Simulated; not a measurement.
Task: These are the eigenvalues of the occupied orbitals of an atom or ion with whole-number occupations (hartree). Method: Dirac Kohn-Sham, LDA (Slater exchange, Perdew-Wang correlation), spin-unpolarised, spherical densities, finite nucleus; Fermi nuclear charge, rms radius of each element as measured or else 0.836 A^(1/3) + 0.57 fm; computed with a radial shooting solver on a logarithmic mesh with Libxc functionals.

1s1/2: -5915.539
2s1/2: -1165.828
2p1/2: -1132.341
2p3/2: -854.3908
3s1/2: -306.5085
3p1/2: -290.4966
3p3/2: -224.2999
3d3/2: -199.0624
3d5/2: -186.8679
4s1/2: -84.21318
4p1/2: -76.57900
4p3/2: -58.21196
4d3/2: -46.19841
4d5/2: -43.04275
4f5/2: -27.20503
4f7/2: -26.30356
5s1/2: -20.43525
5p1/2: -17.15978
5p3/2: -12.16447
5d3/2: -7.37635
5d5/2: -6.64899
6s1/2: -3.38957
6p1/2: -2.34632
6p3/2: -1.50568
5f5/2: -1.24396
5f7/2: -1.12103
7s1/2: -0.50063
6d3/2: -0.43298
6d5/2: -0.38281

Which element is it, and in what charge state? The configuration may be excited. Open shells, if any, are shared by 2j + 1.

Result: Z = 105, dubnium, charge +1: Db+ in [Rn] 5f14 6d2 7s2. The list shows which subshells hold electrons but not how many an open one holds; the 1s level, -5915.5 hartree, gives Z - s = 108.8 by -(Z - s)^2/2, which with screening and relativity narrows Z to a few neighbours, and the depths of the outer levels then fix element, charge and occupations together.

Run time: the run behind this took 0.25 s of wall time on one thread (processor not recorded).
